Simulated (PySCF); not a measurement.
H3AlOS, singlet, at a GFN2-xTB geometry (such geometries of metal compounds can be far from the true shape).

PySCF was given this input:
```python
from pyscf import gto, scf, dft, tdscf

mol = gto.M(
    atom='''
Al   -0.45041401    0.25242375   -0.59623630
H    -1.41323612   -0.14376553   -1.69458447
O    -0.05990765    1.83455493   -0.41839269
H     0.09759804    2.76818489   -0.40229828
S     0.40993002   -1.26586338    0.73772836
H     1.09140109   -0.32855334    1.39144248
''',
    basis='6-31g',
    verbose=3,
)

mf = dft.RKS(mol)
mf.xc = 'm062x'
mf.kernel()
td = mf.TDDFT()
td.nstates = 5
td.kernel(x0=td.get_init_guess(mf, 13), nstates=5)
td.analyze()
```

Predict the nuclear repulsion energy from PySCF with M062X/6-31G, TDDFT.

132.6587 Eh

What is the computed dipole moment (M062X/6-31G, TDDFT)?

3.07 D

Give the lowest excitation energy found at the level M062X/6-31G, TDDFT.

6.31 eV

What HOMO-LUMO gap does M062X/6-31G, TDDFT give?

8.80 eV

What is the computed HOMO energy (M062X/6-31G, TDDFT)?

-8.73 eV

What total energy does M062X/6-31G, TDDFT give?

-717.5441 Eh
